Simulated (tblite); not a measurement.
All values are computed: GFN2-xTB (tblite) harmonic vibrations without scaling, gas phase. The method is semi-empirical: single wavenumbers can be off by several per cent or more. Modes of hydrogen on phosphorus and silicon can be 10 to 20 % off. One conformer each. Thermal functions are those of the rigid rotor and harmonic oscillator, without mixing of conformers.

Question: Order these by their heat capacity Cp at 500 K, highest first (cal/(mol K)).
A. `N#CC1=CN=CO1`
B. `CC(=O)[Si@@H](O[SiH2]C)C`
C. `CP(C)C1=CCCC1`
D. `C1CC2CCCP2C1`
E. `CCP(P)C1=CCCC1`
F. `C/C=C\P1[C@@H](C)[C@@H]1C`

Answer: E (67.0), B (64.8), F (59.8), C (59.1), D (56.1), A (29.8).

| SMILES | atoms | mass (u) | symmetry number | modes under 300 cm⁻¹ | ZPE (kcal/mol) | S translation (cal/(mol K)) | S rotation | S vibration | S | Cp |
| --- | --- | --- | --- | --- | --- | --- | --- | --- | --- | --- |
| CCP(P)C1=CCCC1 | 23 | 160.06 | 1 | 10 | 118.6 | 43.7 | 31.9 | 61.6 | 137.2 | 67.0 |
| C[SiH2]O[Si@@H](C)C(C)=O | 20 | 148.04 | 1 | 12 | 93.1 | 43.5 | 31.4 | 71.9 | 146.8 | 64.8 |
| C/C=C\P1[C@@H](C)[C@@H]1C | 21 | 128.08 | 1 | 9 | 112.0 | 43.1 | 30.6 | 53.3 | 127.0 | 59.8 |
| CP(C)C1=CCCC1 | 21 | 128.08 | 1 | 8 | 112.7 | 43.1 | 30.5 | 48.3 | 121.9 | 59.1 |
| C1CC2CCCP2C1 | 21 | 128.08 | 1 | 4 | 116.2 | 43.1 | 29.9 | 34.5 | 107.4 | 56.1 |
| N#Cc1cnco1 | 9 | 94.02 | 1 | 2 | 34.9 | 42.1 | 28.2 | 17.4 | 87.7 | 29.8 |

Entropies and Cp are for 500 K and 1 bar.

Run times: 4 of the runs behind this (GFN2-xTB harmonic vibrations; inputs of 9 to 23 atoms) needed 0.25 to 1.4 s of wall time each, on one thread of various Arm Neoverse and Intel Xeon processors. The hosts were shared with other jobs, which can slow a run.
